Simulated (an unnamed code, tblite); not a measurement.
Removing and adding an electron: Nb(NHMe)4 (C4H16N4Nb). Total charge 0; doublet. Geometry: r2SCAN-D4/def2-SVP. The unnamed code, gas phase; energy differences of separate SCF runs; the oxidised species is a singlet (the triplet lies 1.79 eV higher at PBE0-D4/def2-TZVP); the reduced species is a singlet (the triplet lies 0.56 eV higher at PBE0-D4/def2-TZVP).

```
atom   x (Å)   y (Å)   z (Å)
 Nb1   0.000   0.000   0.000
  N2   0.943   1.749   0.196
  C3   2.327   1.993   0.563
  H4   0.393   2.609   0.277
  H5   2.449   2.342   1.608
  H6   2.910   1.062   0.463
  H7   2.809   2.745  -0.093
  N8  -0.591  -0.783   1.740
  C9  -1.764  -0.449   2.528
 H10   0.075  -1.324   2.298
 H11  -1.533   0.168   3.419
 H12  -2.477   0.126   1.913
 H13  -2.302  -1.350   2.883
 N14   1.240  -1.350  -0.793
 C15   2.253  -1.156  -1.815
 H16   1.041  -2.347  -0.668
 H17   1.951  -1.539  -2.810
 H18   2.463  -0.080  -1.933
 H19   3.212  -1.643  -1.553
 N20  -1.591   0.383  -1.143
 C21  -2.815  -0.387  -1.276
 H22  -1.508   1.060  -1.907
 H23  -2.865  -0.973  -2.216
 H24  -2.896  -1.106  -0.443
 H25  -3.719   0.251  -1.238
```

In the def2 sets Nb takes a core potential; there is no spin–orbit coupling. The xTB rows come from tblite. No other spin state of charge 0 was run.

```tsv
level	−HOMO (eV)	vertical IE (eV)	−LUMO (eV)	vertical EA (eV)	HOMO–LUMO gap (eV)	IE − EA (eV)	remarks
GFN1-xTB	–	10.96	–	5.93	–	5.03	–
GFN2-xTB	–	10.04	–	4.36	–	5.68	–
PBE-D4/def2-TZVP	2.84	5.60	1.48	-0.52	1.35	6.12	HOMO above zero (-1 singlet)
PBE0-D4/def2-TZVP	4.33	5.90	0.40	-0.81	3.92	6.71	HOMO above zero (-1 singlet)
BHLYP-D4/def2-TZVP	5.81	6.09	-0.49	-0.98	6.30	7.07	HOMO above zero (-1 singlet)
```

Relaxing the oxidised species (r2SCAN-D4/def2-SVP) changes its energy by -0.80 eV at PBE-D4/def2-TZVP, so the adiabatic ionisation energy to this nearest minimum is 4.80 eV. At PBE0-D4/def2-TZVP it is 5.08 eV.  Relaxing the reduced species (r2SCAN-D4/def2-SVP) changes its energy by -0.36 eV at PBE-D4/def2-TZVP, so the adiabatic electron affinity to this nearest minimum is -0.16 eV. At PBE0-D4/def2-TZVP it is -0.46 eV. The highest occupied level of the relaxed charge -1 singlet lies above zero (up to 1.71 eV). By energy differences, losing it releases 0.16 eV (each at its own geometry, to the charge 0 doublet, at PBE-D4/def2-TZVP).     A HOMO above zero means that the electron is unbound at that level or that self-interaction error raises the level; the energy of removing that electron tells which. HOMO and LUMO are the levels of the spin that leaves or enters (xTB has no such levels and no spin-polarisation term). Other spin states of the ions may lie lower, which would lower the ionisation energy or raise the affinity. Raw xTB energy differences between charge states are shifted by several eV; the methods need an empirical correction for them. Sets without diffuse functions give affinities that are too small. A negative affinity means that the extra electron isn't bound; its size then hangs on the basis.

Wall time of the runs with 25 atoms in the input: PBE-D4/def2-TZVP single point in the unnamed code (5 runs), 6.5 to 13 s each on 4 threads; PBE0-D4/def2-TZVP single point in the unnamed code (3 runs), 12 to 28 s each on 4 threads; BHLYP-D4/def2-TZVP single point in the unnamed code (3 runs), 12 to 41 s each on 4 threads. They ran on Arm Neoverse V2. The times give a sense of scale, and aren't a controlled comparison. The hosts were shared, and the unnamed code was a development build.
